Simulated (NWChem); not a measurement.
```
               SMILES   formula  geometry optimised at
-  ------------------  --------  ---------------------
A  [OH][Sc]([OH])[Br]  ScH2O2Br          PBE0/def2-SVP
B          C#CC(N)C#C     C5H5N          PBE0/def2-SVP
C            COB[SeH]   CH5BOSe    PBE-D3(BJ)/def2-SVP
D              CB(N)O    CH6BNO          PBE0/def2-SVP
```

Q: Rank by dipole moment, lowest first, as NWChem gives it at PBE/6-31G*. Flexible species stand in one conformer each, which need not be the lowest.

A: D (0.67 D), B (1.18 D), C (2.23 D), A (4.83 D)
